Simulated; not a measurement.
Spin states of RuH4, started tetrahedral. Each multiplicity (1, 3, 5) was relaxed separately, from its own PBE0/def2-TZVP with def2 ECPs geometry; that of the singlet:

```xyz
5

Ru     0.0000     0.0000     0.0000
H     -0.0194     0.0116     1.5548
H      1.4722    -0.0073    -0.5001
H     -0.7234     1.2674    -0.5368
H     -0.7295    -1.2717    -0.5179
```

Charge 0. Energies are electronic, without zero-point terms. Only these multiplicities were tried. The multiplicity alone is fixed; the spatial state is the one that the search reached.

**Question.** Give the order of the spin states from CCSD(T)/def2-TZVP with def2 ECPs (unrestricted).

**Answer.** Singlet < triplet < quintet. The singlet lies lowest; the triplet follows 7.3 kcal/mol above it.

```json
[
 {"state": "singlet", "ΔE (kcal/mol)": "0.0", "<S²> of the reference": "0.00", "point group": "Td", "bonding": "same bonds, tetrahedral", "Hessian": "minimum"},
 {"state": "triplet", "ΔE (kcal/mol)": "7.3", "<S²> of the reference": "2.07", "point group": "Cs", "bonding": "formed H–H, centre four-coordinate with largest angles of 173° and 161°, with a short H···H contact of 0.83 Å (bonds: 1 H–H, 4 H–Ru); an H2 unit (H–H 0.83 Å) sits side-on at Ru", "Hessian": "minimum"},
 {"state": "quintet", "ΔE (kcal/mol)": "39.9", "<S²> of the reference": "6.06", "point group": "Cs", "bonding": "same bonds, four-coordinate with largest angles of 142° and 132°", "Hessian": "not tested (no Hessian)"}
]
```

- singlet: distances Ru1–H2 1.557 Å, Ru1–H3 1.557 Å, Ru1–H4 1.557 Å, Ru1–H5 1.557 Å; angles at Ru1 109, 109, 109, 109, 109, 109°.
- triplet: distances Ru1–H2 1.769 Å, Ru1–H3 1.566 Å, Ru1–H4 1.630 Å, Ru1–H5 1.825 Å; angles at Ru1 27, 68, 93, 95, 161, 173°.
- quintet: distances Ru1–H2 1.606 Å, Ru1–H3 1.650 Å, Ru1–H4 1.668 Å, Ru1–H5 1.650 Å; angles at Ru1 66, 66, 111, 111, 132, 142°.

Frozen orbitals beyond the core potentials: 0. Spin–orbit coupling is left out, which matters for heavy atoms.
